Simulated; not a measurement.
Reaction (atomization): `Cc1ccc(O)c(O)c1` → 7 C• + 8 H• + 2 O•

Calculated with an electronic-structure code (gas phase, PBE0-D4/def2-TZVP geometries, no zero-point term in ΔE). CCSD(T)/CBS is the MP2 limit (def2-TZVPP, def2-QZVPP) plus CCSD(T) − MP2 in def2-TZVPP, frozen cores. This one scheme is used for every species, atoms too. For atomizations the MP2-based limit and the directly extrapolated one differ by several kJ/mol either way, and by 10 to 25 for some Ge, Se and Sn compounds, so smaller differences from it don't rank the levels. DFT in def2-TZVPP. No spin–orbit coupling; open shells (•) take unrestricted orbitals. Spin–orbit coupling would lower the free atoms: a little for C, O. One conformer a species, not always the lowest.

```csv
species,PBE0-D4 energy (Eh)
`Cc1ccc(O)c(O)c1`,-421.71070
C•,-37.80537
H•,-0.50104
O•,-75.01860
```

Question: Work out ΔE.

Answer: ΔE = 8 × (-0.50104) + 7 × (-37.80537) + 2 × (-75.01860) − (-421.71070) = 3.02759 Eh = +1899.8 kcal/mol. CCSD(T)/CBS gives +1868.0 kcal/mol.

Largest T1 diagnostic among the species: 0.011.

Leaving LDA and LC-ωPBE aside and taking each functional with its dispersion term where it has one, the values, not all of them listed here, spread over 139.9 kcal/mol, from BHLYP-D4 to PBE-D4. LDA lies +254.6 kcal/mol from PBE without D4, its usual overbinding. At CCSD(T), def2-SVP lies −74.5 kcal/mol from the extrapolated value and def2-TZVPP −46.9 kcal/mol: correlation converges slowly with the basis, and small sets miss more of it in the bonded molecule than in its fragments. From PBE to PBE0 (25 % exact exchange), in def2-TZVPP and without D4, ΔE moves by −43.5 kcal/mol: exact exchange takes away binding that semilocal exchange gives to molecules.

Wall times of runs on species here (17 atoms): BHLYP-D4/def2-TZVPP single point, 4.6 s; CCSD(T)/def2-SVP single point, 8 s; PBE-D4/def2-TZVPP single point, 11 s; MP2/def2-QZVPP single point, 11 s; CCSD(T)/def2-TZVPP single point, 29 s; PBE0-D4/def2-TZVP relaxation, 1.7 min. They ran on one NVIDIA H100 GPU, with 2 threads of AMD EPYC 7R13. The hosts and some GPUs were shared with other jobs. The program was a development build.
